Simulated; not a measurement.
Ideal-gas functions of CH$_{4}$FO$_{2}$Si (`[CH2][Si](O)(O)F`) radical at 298.15 K and 1 bar, from a frequency run at PBE0-D4/def2-TZVP.

Molar mass 95.12 g/mol, point group C1 (symmetry number 1), electronic degeneracy 2, moments of inertia 124.367, 130.197, 138.345 u Å². Harmonic wavenumbers (cm⁻¹, unscaled): 88, 182, 204, 254, 268, 336, 350, 374, 603, 727, 736, 806, 820, 906, 948, 1000, 1395, 3156, 3253, 3920, 3931.

Use S(trans) = R[1.5 ln M + 2.5 ln T − 1.1517]; rotational temperatures θ = 24.2544 K / I; S(rot) = R[ln(√π/σ · √(T³/θAθBθC)) + 1.5]; for each mode x = 1.438777 ν̃/T, S = R[x/(eˣ − 1) − ln(1 − e⁻ˣ)] and H = RT x/(eˣ − 1); 1 cm⁻¹ = 0.0119627 kJ/mol; R = 8.31446 J/(mol·K).

Question: By hand: the entropy, in J/(mol·K).

Answer: Translation 165.7. Rotation: θ = 0.195, 0.1863, 0.1753 K, giving 109.3. Vibration, mode by mode: 15.50, 9.66, 8.77, 7.12, 6.73, 5.15, 4.88, 4.45, 1.86, 1.15, 1.11, 0.85, 0.80, 0.57, 0.48, 0.39, 0.08, 0.00, 0.00, 0.00, 0.00, in all 69.6. Electronic 5.8. Sum 350.4 J/(mol·K).

Question: By hand: H − E and G − E in kJ/mol, counted from the electronic energy.

Answer: Zero-point energy ½ × 24257 × 0.0119627 = 145.1; thermal vibration 12.0; translation, rotation and pV give 4 RT = 9.9. H − E = 167.0 kJ/mol, and G − E = 167.0 − 298.15 × 350.4/1000 = 62.5 kJ/mol.

Vibration gives 20 % of the entropy, 15.5 J/(mol·K) of it from the mode under 150 cm⁻¹: soft modes count most, and the harmonic formula is weakest for them. The sum counts one conformer and one mirror image; others add a mixing term.

Wall-clock times of runs on this molecule (9 atoms): PBE0-D4/def2-TZVP relaxation, 44 s; PBE0-D4/def2-TZVP vibrational analysis, 1.8 min. They ran on 4 threads of Arm Neoverse V2. The hosts were shared with other jobs. The program was a development build.
